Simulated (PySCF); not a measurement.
## What settings do to a single point of [BiCl4]+

The sound run of [BiCl4]+ (singlet) uses PySCF 2.14.0, RKS BP86, Bi def2-SVP with ECP60, Cl def2-SVP; non-relativistic Hamiltonian with scalar-relativistic core potentials where named; density fitting; no spin-orbit coupling, grid (50, 194), threshold 1e-8 Eh and 55 cycles, at the relaxed geometry:

```xyz
5

Bi    0.0052    0.2510    0.0000
Cl   -0.0241   -1.1600    1.9690
Cl   -0.0241   -1.1600   -1.9690
Cl    2.0137    1.6072    0.0000
Cl   -1.9452    1.6895    0.0000
```

There Bi1 has a Mulliken charge of 1.02 e and the dipole about the centre of mass is 0.02 D. Each run below changes one thing and starts from free metal ions and neutral atoms unless it says otherwise; with 55 cycles, smearing, a level shift and second-order steps follow where DIIS fails, and their cycles count. Energy shifts count from the sound run.

```tsv
change	outcome	cycles	energy shift (eV)	largest force component (eV/Å)	charge on Bi1 (e)	dipole about the centre of mass (D)
all coordinates × 1.05	converged	8	0.32	0.98	1.02	0.02
grid (40, 110)	converged	8	-0.0150	0.09	1.02	0.02
```

Problem. One further run converged with energy shift (eV) 2286.91, largest force component (eV/Å) 10609.83, charge on Bi1 (e) 1.70, dipole about the centre of mass (D) 4.57. Which change was it?
A. Cl5 put 0.5 Å from Bi1, limit 99 cycles
B. charge changed by -3, spin kept, limit 76 cycles
C. start from a density of up to 30 smeared cycles (not counted)

Solution. A.

Problem. And the other changes listed?

Solution. 
```
                                                       change    outcome  cycles  energy shift (eV)  largest force component (eV/Å)  charge on Bi1 (e)  dipole about the centre of mass (D)
start from a density of up to 30 smeared cycles (not counted)  converged       9             0.0000                            0.02               1.02                                 0.02
             charge changed by -3, spin kept, limit 76 cycles    refused       –                  –                               –                  –                                    –
```

Unsound on purpose, so not properties of the compound: Cl5 put 0.5 Å from Bi1, limit 99 cycles.

Forces carry noise of the integration grid, about 0.01 to 0.03 eV/Å.

Run times: 6 of the runs behind this (PySCF; inputs of 5 atoms) took 2.5 to 40 s of wall time each (median 3.2 s), on 2 threads of Arm Neoverse V2. The hosts were shared with other jobs, which can slow a run.
